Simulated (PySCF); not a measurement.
This PySCF input asks for the NMR shieldings of SMILES C[C@H](F)[SiH2][C@@H](C)[SeH], C4H11FSeSi; the geometry comes from GFN2-xTB.

```python
import basis_set_exchange as bse
import numpy as np
from pyscf import gto, dft
from pyscf.prop import nmr

atoms = """
C     2.235010   -0.768994    0.817606
C     1.761781   -0.563466   -0.611113
F     2.837273   -0.128904   -1.382005
Si    0.361429    0.737237   -0.815308
C    -1.122749    0.224957    0.281320
C    -2.359701    1.056794    0.005994
Se   -1.479018   -1.703960   -0.066216
H     1.429531   -1.200636    1.406290
H     2.535358    0.178007    1.259881
H     3.086874   -1.446367    0.840687
H     1.475905   -1.530306   -1.047509
H    -0.051129    0.761139   -2.219988
H     0.843666    2.043290   -0.356991
H    -0.861699    0.282156    1.341276
H    -2.666080    0.960037   -1.033154
H    -3.193685    0.750701    0.638547
H    -2.146045    2.105869    0.202797
H    -2.695479   -1.751236    0.726230
"""
names = dict.fromkeys(["C", "F", "Si", "Se", "H"], "pcSseg-1")
basis = {el: gto.basis.parse(bse.get_basis(n, elements=[el], fmt="nwchem")) for el, n in names.items()}
mol = gto.M(atom=atoms, basis=basis, charge=0, verbose=0)
mf = dft.RKS(mol, xc="PBE0")
mf.grids.level = 2
mf.grids.alignment = dft.numint.BLKSIZE   # the property module wants whole blocks of grid points
mf.conv_tol = 1e-9
mf.kernel()

calc = nmr.RKS(mf)   # GIAO
C = mf.mo_coeff
Co = C[:, mf.mo_occ > 0]
resp = mf.gen_response(singlet=True, hermi=2)
def vind(x):   # induced exchange potential for any number of trial vectors
    d = np.einsum("pi,xij,qj->xpq", C, 2 * x.reshape(-1, C.shape[1], Co.shape[1]), Co, optimize=True)
    return np.einsum("xpq,pi,qj->xij", resp(d - d.transpose(0, 2, 1)), C, Co, optimize=True).ravel()
mo1, _ = nmr.rhf.solve_mo1(calc, with_cphf=vind)
sigma = calc.kernel(mo1)
for i, s in enumerate(sigma):   # ppm
    print("%2d %-2s %9.2f" % (i, mol.atom_pure_symbol(i), np.trace(s) / 3))
```

Question: What are the results?

Answer: 
```
 0 C     165.95
 1 C     100.27
 2 F     418.50
 3 Si    381.05
 4 C     163.79
 5 C     160.18
 6 Se   1699.13
 7 H      30.21
 8 H      30.25
 9 H      29.76
10 H      26.63
11 H      27.52
12 H      27.58
13 H      28.94
14 H      30.05
15 H      30.22
16 H      30.10
17 H      29.68
```

These numbers come from an equivalent density-fitted implementation of the same equations, which agrees with the script to about 0.01 ppm for H and up to a few tenths of a ppm for heavy atoms, so last digits may differ.

Relativistic effects, spin–orbit coupling among them, are left out; they matter for Se and for the light atoms bonded to it.

Size and cost of the density-fitted run: 205 basis functions, 77 s wall time on 1 thread of an Arm Neoverse N1, shared host; peak memory 0.85 GiB.
